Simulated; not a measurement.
The nobelium ion No17+, 85 electrons, occupied as [Hg] 5f5.

All-electron calculation, Dirac Kohn-Sham, PBE, spin-unpolarised, spherical densities, point nucleus; open shells are shared between the two j in proportion to 2j + 1. Program: a radial shooting solver on a logarithmic mesh with Libxc functionals.

Energy parts (eV):
total: -999226.38
kinetic: 1318317.45
electron-nucleus: -2637410.41
Hartree: 335360.60
exchange-correlation: -15494.02

Orbitals (lengths in bohr, moments of r in powers of bohr; <r^-3> diverges for s and p1/2):
orbital     occ.  eigenvalue (eV)   <1/r>  <r^-3>
1s1/2          2        -150363.3   151.4       -
2s1/2          2        -29540.30   39.22       -
2p1/2          2        -28564.02   38.99       -
2p3/2          4        -22064.33   25.71   51750
3s1/2          2        -7957.799   14.02       -
3p1/2          2        -7518.913   13.87       -
3p3/2          4        -5980.525   10.34   13450
3d3/2          4        -5324.718   10.24    2418
3d5/2          6        -5034.741   9.622    1739
4s1/2          2        -2402.783   6.005       -
4p1/2          2        -2200.213   5.877       -
4p3/2          4        -1777.696   4.670    3769
4d3/2          4        -1468.369   4.500   651.0
4d5/2          6        -1394.353   4.280   453.6
4f5/2          6        -987.3664   4.050   119.1
4f7/2          8        -966.4834   3.968   109.8
5s1/2          2        -822.2618   2.761       -
5p1/2          2        -737.2345   2.648       -
5p3/2          4        -621.7566   2.199    1036
5d3/2          4        -497.5618   2.013   161.2
5d5/2          6        -479.4994   1.933   111.6
6s1/2          2        -365.8133   1.369       -
5f5/2    2.14286        -333.0312   1.630   22.68
6p1/2          0        -332.4644   1.295       -
5f7/2    2.85714        -329.1371   1.604   20.88
6p3/2          0        -297.8786   1.129   319.5
7s1/2          0        -210.5190  0.8143       -

The highest occupied level is 5f7/2 at -329.14 eV. The configuration is held as typed, so some empty levels lie below it. Summed over all electrons, <r^2> = 17.86 bohr^2, which gives a Langevin (diamagnetic) susceptibility term of -14.1 x 10^-6 cm^3/mol. For comparison, the ionisation energy in NIST's Atomic Spectra Database is 367 eV (theoretical). In exact Kohn-Sham theory the highest level is minus the ionisation energy, but local and semilocal functionals leave it too shallow, through self-interaction and a potential that decays too fast; potentials with the right tail come closer. The density falls to 0.001 e/bohr^3 at r = 2.03 bohr.

Beside tabulated values, note that spin-unpolarised runs miss the spin-polarisation part of the exchange energy of open shells.

Cost: the calculation behind this took 0.22 s of wall time on one thread (processor not recorded).
